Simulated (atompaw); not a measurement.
**PBEsol PAW (atompaw) dataset for iodine (I), scalar-relativistic all-electron reference.**

* Element: I (Z = 53)
* Generator: atompaw 4.2.0.5
* Type: PAW
* Functional: PBEsol
* Relativity: scalar-relativistic
* Frozen core: [Ar] 3d10
* Valence charge: 25
* Reference configuration: 4s2 4p6 4d10 5s2 5p5
* Partial waves: 4s (bound): rc 1.20 bohr; 5s (bound): rc 1.45 bohr; 4p (bound): rc 1.05 bohr; 5p (bound): rc 1.15 bohr; 4d (bound): rc 1.45 bohr; 4d channel at -1.5 Ry: rc 1.45 bohr
* Local potential: bessel scheme, radius 1.35 bohr
* Core correction: smooth core density matched at 0.80 bohr
* Augmentation charge: sinc compensation charge, radius 1.25 bohr; PAW radius 1.45 bohr; waves and projectors: custom rrkj gramschmidtortho

All-electron outer shells of the reference configuration (PBEsol, scalar-relativistic, ld1.x):

```tsv
shell	level (eV)	outermost node (bohr)	outermost maximum (bohr)
3p	-858.99	0.13	0.28
3d	-605.91	–	0.23
4s	-180.33	0.37	0.68
4p	-127.38	0.37	0.72
4d	-50.21	0.35	0.78
5s	-17.45	0.88	1.70
5p	-7.10	0.96	2.02
```

Estimate the cutoffs (Ry, on a coarse ladder) from which the occupation-weighted sum of valence levels, in a spherical-Bessel basis at the reference potential, stays within 10 and 1 mRy of its value at 400 Ry.

110 Ry and 200 Ry.

What does a ghost test show?

No extra level below or beside the all-electron valence levels (s, p, d, f tested).

Is the overlap operator S = 1 + Σ q|β⟩⟨β| positive definite (Bessel basis up to 400 Ry)?

Yes: its lowest eigenvalue is 0.15 (p channel).

Time and hardware: the atompaw run behind this needed 3.7 s on one thread (processor not recorded).
